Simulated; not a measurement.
H$_{4}$Sn, triplet, at the geometry of the source list (a higher spin typed on purpose: for a closed-shell molecule this is an excited state) (core potentials on Sn).

Input for the program:
Input:
```yaml
crystal:
  periodic: [false, false, false]
  atoms:
    - {symbol: Sn, position_ang: [-0.00040000, -0.00240000, 0.00050000]}
    - {symbol: H, position_ang: [-1.07600000, 1.12680000, -0.50160000]}
    - {symbol: H, position_ang: [0.24570000, -1.08960000, -1.19940000]}
    - {symbol: H, position_ang: [-0.58840000, -0.76120000, 1.32790000]}
    - {symbol: H, position_ang: [1.41910000, 0.72650000, 0.37260000]}
basis:
  gaussian:
    orbitals: def2-TZVP
hamiltonian:
  xc: b3lyp
magnetization: {spin_polarized: true, initial_magnetization: 2}
```

Problem. What is the computed total energy (B3LYP/def2-TZVP run with an electronic-structure code)?

Solution. -216.4544 Eh

Problem. What is the computed <S^2> (B3LYP/def2-TZVP)?

Solution. 2.001

Problem. What is the computed number of basis functions (B3LYP/def2-TZVP)?

Solution. 74

Problem. Roughly what does it cost on one core?

Solution. around 10 core-seconds (rough).
